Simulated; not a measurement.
Geometry optimisation, RKS B3LYP-D4/def2-SVP.

input.yaml

```yaml
crystal:
  periodic: [false, false, false]
  atoms:
    - { symbol: O, position_ang: [-1.8599, 2.3007, -1.6496] }
    - { symbol: C, position_ang: [-1.3246, 1.6046, -0.8897] }
    - { symbol: Al, position_ang: [-0.161, 0.208, -1.5957] }
    - { symbol: B, position_ang: [0.9348, -1.026, -0.2695] }
    - { symbol: Si, position_ang: [0.6057, -0.8177, 1.6248] }
    - { symbol: H, position_ang: [-2.44155, 3.04202, -1.95329] }
    - { symbol: H, position_ang: [0.1006, 0.0341, -3.1522] }
    - { symbol: H, position_ang: [1.618, -1.8644, -0.6782] }
    - { symbol: H, position_ang: [-0.8153, -0.975, 2.0074] }
    - { symbol: H, position_ang: [1.0257, 0.5452, 2.0549] }
    - { symbol: H, position_ang: [1.3971, -1.8054, 2.3887] }
basis:
  gaussian: { orbitals: def2-SVP }
hamiltonian:
  xc: b3lyp
  dispersion: d4
relax:
  f_tol: 0.02
  max_steps: 50
```

Command:

```bash
$ dft run input.yaml --threads 2 --pin off --max-ram 3072MiB --backend cpu --events-out ev --progress --plain --runs-dir out
```

Q: Where does it end, and by what steps?

A: It did not converge within its limit. After 49 steps the energy has fallen by 5.528 eV; H8 moved furthest, 1.32 Å. The start is strongly strained (largest force component 9 eV/Å). Joined: C2–B4, Al3–H8.

```
step  energy less start (eV)  largest force component (eV/Å)  accepted
   0                  0.0000                           9.099       yes
   2                 -1.9724                           1.858       yes
   4                 -2.4783                           1.620       yes
   6                 -2.5946                           1.309       yes
   8                 -2.6588                           0.922       yes
  10                 -2.6945                           0.540       yes
  12                 -2.7035                           0.115       yes
  14                 -2.7136                           0.162       yes
  16                 -2.7292                           0.537       yes
  18                 -2.7434                           0.533       yes
  20                 -2.7573                           0.336       yes
  22                 -2.7739                           0.526       yes
  24                 -2.7892                           0.481       yes
  26                 -2.7967                           0.304       yes
  28                 -2.8017                           0.102       yes
  30                 -2.8029                           0.029       yes
  32                 -2.8036                           0.027       yes
  34                 -2.8053                           0.182       yes
  36                 -2.8106                           0.206       yes
  38                 -2.8308                           0.617       yes
  40                 -3.1620                           1.828       yes
  42                 -4.3953                           1.868       yes
  44                 -5.0675                           0.595       yes
  46                 -5.4053                           0.710       yes
  48                 -5.5235                           0.154       yes
  49                 -5.5279                           0.183       yes
```

```xyz
11
Properties=species:S:1:pos:R:3
O -1.580 1.759 -0.599
C -0.685 0.873 -1.069
Al 0.279 0.072 -2.411
B 0.113 -0.100 -0.284
Si 0.243 -0.512 1.676
H -1.949 2.277 -1.324
H 0.956 -0.432 -3.736
H 0.875 -0.826 -1.022
H -0.946 -1.280 2.164
H 0.319 0.744 2.485
H 1.455 -1.330 2.007
```

The run took 2.3 min on 2 threads of Arm Neoverse V2, on a shared host, peak memory 0.24 GiB.
